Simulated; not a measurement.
All-electron atom: Au V in [Xe] 4f14 5d7 (the NIST ground configuration). Method: Dirac Kohn-Sham, exchange-only PBE, spin-unpolarised, spherical densities, finite nucleus; open shells fill j = l - 1/2 first; Fermi nuclear charge, rms radius 5.4371 fm; computed with a radial shooting solver on a logarithmic mesh with Libxc functionals.

X-ray form factor f0, the Fourier transform of the density (f0(0) = 75):

sin(theta)/lambda (1/angstrom),f0 (electrons)
0.05,74.383
0.1,72.621
0.15,69.950
0.2,66.679
0.25,63.116
0.3,59.510
0.4,52.768
0.5,47.014
0.6,42.198
0.8,34.516
1,28.503
1.25,22.827
1.5,18.979
2,14.777

The run behind this needed 0.14 s (wall time) on one thread (processor not recorded).
